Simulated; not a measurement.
Geometry (Å), basis def2-TZVPD:
```xyz
4

O      1.28596    -0.09784    -0.16363
S     -0.17656     0.01343     0.02247
F     -0.28649     1.89016    -0.05179
F     -0.54270    -1.82707     0.15730
```

Output of a run of the program:

```
Functional definition: BHLYP
integrals: 0.08 GiB planned
990 factors; their error is unknown
mean field: 0.89 GiB planned
mean field evaluation 1: about -18314.2655 eV, gradient 2.7e1 eV
mean field evaluation 2: about -18311.8407 eV, gradient 4.0e1 eV
mean field evaluation 4: about -18317.2119 eV, gradient 2.2e0 eV
mean field evaluation 8: about -18317.2358 eV, gradient 1.2e-1 eV
mean field evaluation 16: about -18317.3459 eV, gradient 3.7e-4 eV
mean field -18317.34586229 eV, -673.1500444961 hartree, gradient 2.1e-5 eV, S^2 0.762389; 0 other end points of the search recorded, 0 dependent functions left out
the calculation of the forces begins
reference -18317.34603435 eV, -673.1500508192 hartree; 22, 21 occupied and 144, 145 virtual orbitals, 990 factors
Total energy: -18317.34603435 eV, -673.1500508192 hartree
Atom 0 at     1.285960    -0.097837    -0.163630 Å, force    -1.560530     0.118726     0.198567 eV/Å
Atom 1 at    -0.176562     0.013433     0.022466 Å, force     1.286115    -0.097848    -0.163650 eV/Å
Atom 2 at    -0.286491     1.890157    -0.051789 Å, force     0.101391    -0.530098     0.011771 eV/Å
Atom 3 at    -0.542695    -1.827072     0.157297 Å, force     0.173024     0.509220    -0.046688 eV/Å
Dipole moment:    -0.106593     0.008110     0.013563 e Å
```

### Question
Write an input that produces this run.

### Answer
One answer among several that fit: 
Input:
```yaml
crystal:
  periodic: [false, false, false]
  atoms:
    - {symbol: O, position_ang: [1.28596004, -0.09783651, -0.16363016]}
    - {symbol: S, position_ang: [-0.17656246, 0.01343296, 0.02246644]}
    - {symbol: F, position_ang: [-0.28649143, 1.89015734, -0.05178868]}
    - {symbol: F, position_ang: [-0.54269534, -1.82707238, 0.15729737]}
basis:
  gaussian:
    orbitals: def2-TZVPD
hamiltonian:
  xc: {name: BHLYP}
total_charge: -1
magnetization: {spin_polarized: true, initial_magnetization: 1}
output: {forces: true}
```
